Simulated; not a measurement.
Reactions of CH₄OSZn (`O[CH2][Zn][SH]`).

Computed with an electronic-structure code on PBE0-D4/def2-TZVP structures; ΔE is electronic, products minus reactants. CCSD(T)/CBS is the MP2 limit (def2-TZVPP, def2-QZVPP) plus CCSD(T) − MP2 in def2-TZVPP, frozen cores. This one scheme is used for every species. Double bonds are as drawn, so ΔE can hold a change between cis and trans. For Ge outer-core shells are correlated without core-valence functions, which leaves a few kJ/mol of doubt a bond. Scalar relativity is left out up to krypton. One conformer a species, not always the lowest.

(1) Order these by ΔE at CCSD(T)/CBS, lowest first. (Estimate.)
A. `O[CH2][Zn][SH]` + `[OH][GeH2][F]` → `O[CH2][ZnH]` + `[OH][GeH]([F])[SH]`
B. `O[CH2][Zn][SH]` + `COCS` → `[SH][Zn][SH]` + `COCCO`
C. `O[CH2][Zn][SH]` + `B[SiH2]CF` → `O[CH2][Zn][F]` + `B[SiH2]CS`
D. `O[CH2][Zn][SH]` + `CC(N)=O` → `[CH3][Zn][CH2]O` + `NC(=O)S`
E. `O[CH2][Zn][SH]` + `O/C=C\Cl` → `[OH][Zn][SH]` + `OC/C=C/Cl`

Largest T1 diagnostic: 0.016, for `[OH][Zn][SH]`.

## Answers

(1) B (-163.8 kJ/mol), E (-114.5 kJ/mol), C (-44.4 kJ/mol), A (+53.5 kJ/mol), D (+127.3 kJ/mol).

Wall-clock times of runs on species here (5 to 13 atoms): PBE0-D4/def2-TZVPP single point (16 runs), 1.5 to 6 s each; PBE0-D4/def2-TZVP vibrational analysis (11 runs), 43 s to 3.8 min each. They ran on 2 to 4 threads of various AMD EPYC and Arm Neoverse processors (where recorded). Some hosts were shared, and the program was a development build.
